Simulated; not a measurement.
Reactions of C3H6S (`C=CSC`).

Calculated with an electronic-structure code (gas phase, PBE0-D4/def2-TZVP geometries, no zero-point term in ΔE). CCSD(T)/CBS adds triple-zeta CCSD(T) − MP2 to the extrapolated MP2 energy (def2 sets, frozen cores). This one scheme is used for every species. Functionals use def2-TZVPP. def2 core potentials past Kr. For In, Se outer-core shells are correlated without core-valence functions, which leaves a few kJ/mol of doubt a bond. Scalar relativity is left out up to krypton. Each species was taken in one conformer, which may not be the lowest.

| reaction | ωB97M-V (kcal/mol) | HF/CBS(def2) (kcal/mol) | CCSD/CBS(def2) (kcal/mol) | CCSD(T)/CBS(def2) (kcal/mol) |
| --- | --- | --- | --- | --- |
| `C=CSC` + `O[SiH](F)[SeH]` → `C[Se][SiH](O)F` + `C=CS` | 1.2 | 1.5 | 1.0 | 1.0 |
| `C=CSC` + CH₃NH₂ → `C=CNC` + CH₃SH | -0.7 | -2.2 | 0.2 | 0.7 |
| `C=CSC` + `[NH2][InH2]` → `C=C[NH][InH2]` + CH₃SH | 0.8 | -1.1 | 0.8 | 1.1 |
| `C=CSC` + `OB(O)S` → `COB(O)S` + `C=CS` | 10.0 | 8.3 | 10.3 | 10.6 |

Largest T1 diagnostic: 0.016, for `[NH2][InH2]`.

Wall times of runs on species here: PBE0-D4/def2-TZVP vibrational analysis (9 runs), 7.5 s to 3 min each. They ran on 2 to 4 threads of Intel Xeon 6975P-C or Intel Xeon Platinum 8488C (where recorded). Some shared hosts; development build.
